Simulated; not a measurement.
Wavefunction ladder for C6H18HfN2O2 (`CC[N](C)[Hf]([OH])([OH])[N](C)CC`)

Z-matrix (Å, degrees):
```
Hf
C 1 3.043
O 1 1.946 2 128.6
N 1 2.047 2 87.9 3 119.3
N 1 2.047 2 24.2 3 -17.7
C 1 3.125 2 98.4 3 138.8
O 1 1.946 2 104.0 3 -135.5
C 1 3.125 2 46.2 3 -17.9
C 1 3.043 2 76.9 3 97.6
H 2 1.098 1 122.1 3 103.2
H 2 1.095 1 75.3 3 -155.6
H 2 1.101 1 127.7 3 -55.3
H 3 0.952 1 152.9 2 128.6
C 6 1.523 1 121.1 2 -149.5
H 6 1.103 1 125.9 2 5.2
H 6 1.095 1 77.0 2 106.0
H 7 0.952 1 152.9 2 44.4
C 8 1.523 1 121.2 2 -86.8
H 8 1.095 1 77.0 2 168.7
H 8 1.103 1 125.9 2 67.8
H 9 1.095 1 75.3 2 -58.1
H 9 1.098 1 122.1 2 -159.2
H 9 1.101 1 127.7 2 42.3
H 14 1.093 6 110.5 1 -143.2
H 14 1.093 6 110.6 1 -23.4
H 14 1.092 6 111.8 1 97.0
H 18 1.093 8 110.6 1 -23.4
H 18 1.093 8 110.5 1 -143.2
H 18 1.092 8 111.8 1 97.0
```

Charge 0, multiplicity 1. Correlated methods include outer-core shells of Hf, which these sets cover unevenly. Hf takes the def2 core potential. All single points use the PBE0-D4/def2-TZVP geometry. It is one conformer, not always the lowest. Frozen core, restricted reference.

| basis | HF (Eh) | MP2 corr. |
| --- | --- | --- |
| def2-SVP | -543.59594 | -1.82192 |
| def2-TZVPP | -544.18400 | -2.30147 |
| def2-QZVPP | -544.20821 | -2.48366 |

Problem. Estimate the CCSD correlation energy and the (T) correction in each basis where they were run (hartree).

Solution. 
| basis | CCSD corr. | (T) |
| --- | --- | --- |
| def2-SVP | -1.92098 | -0.05915 |
| def2-TZVPP | -2.37054 | -0.09730 |

Wall-clock times of runs on this molecule (29 atoms): PBE0-D4/def2-SVP single point, 3.4 s on 11 threads; PBE0-D4/def2-TZVPP single point, 4.8 s on one NVIDIA H100 GPU, with 11 threads; MP2/def2-QZVPP single point, 10 s on one NVIDIA H100 GPU, with 11 threads; PBE0-D4/def2-TZVP relaxation, 52 s on one NVIDIA H100 GPU, with 11 threads. The processor was AMD EPYC 7R13. The hosts were shared with other jobs. The program was a development build.
